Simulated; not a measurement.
Sr II, 37 electrons, occupied as [Kr] 5s1 (the NIST ground configuration). Method: non-relativistic Kohn-Sham, r2SCAN, spin-polarised, spherical densities, point nucleus; open shells are filled with parallel spins first (spin-orbit coupling, left out, can overturn this in heavy ions); meta-GGA in the generalised Kohn-Sham scheme; relativity is left out, which matters for an element this heavy; computed with a radial shooting solver on a logarithmic mesh with Libxc functionals.

Radial electron density D(r) = 4 pi r^2 rho(r):

r (bohr)  D(r) (e/bohr)   spin D(r)
0.004887          7.878    0.000898
0.005644          9.921     0.00113
0.006518          12.38     0.00140
0.007527          15.30     0.00172
0.008693          18.69     0.00208
0.01012           22.74     0.00250
0.01169           26.94     0.00291
0.0135            31.37     0.00330
0.01559           35.78     0.00364
0.018             39.87     0.00386
0.02096           43.46     0.00389
0.0242            45.79     0.00367
0.02795           46.79     0.00315
0.03228           46.37     0.00236
0.03728           44.71     0.00138
0.0434            42.22    0.000372
0.05013           40.09   -0.000214
0.05789           39.19  -0.0000460
0.06686           40.35     0.00120
0.07721           43.77     0.00358
0.08989           49.08     0.00686
0.1038            54.05     0.00966
0.1199            56.87      0.0108
0.1385            55.96     0.00928
0.1599            51.10     0.00528
0.1847            43.85    0.000740
0.215             36.79    -0.00102
0.2483            33.54     0.00301
0.2867            34.59      0.0123
0.3311            38.28      0.0218
0.3824            41.20      0.0248
0.4452            40.12      0.0173
0.5142            34.40     0.00483
0.5938            25.89    -0.00126
0.6858            17.48     0.00906
0.792             11.46      0.0355
0.922             8.388      0.0651
1.065             7.608      0.0735
1.23              7.383      0.0523
1.42              6.691      0.0138
1.64              5.324     -0.0108
1.909             3.571      0.0109
2.205             2.131      0.0837
2.547             1.175       0.187
2.941            0.6806       0.286
3.397            0.4689       0.339
3.923            0.3589       0.324
4.567            0.2526       0.247
5.274            0.1524       0.152
6.091           0.07365      0.0736
7.034           0.02755      0.0275
8.124          0.007763     0.00776
9.457          0.001455     0.00145
10.92         0.0002095    0.000210

D(r) has 3 maxima, at r = 0.0289, 0.125, 0.401 bohr, and minima at 0.0579, 0.256 bohr, inside which lie 2.07, 11.09 electrons.

Cost: the calculation behind this needed 0.15 s (wall time) on one thread (processor not recorded).
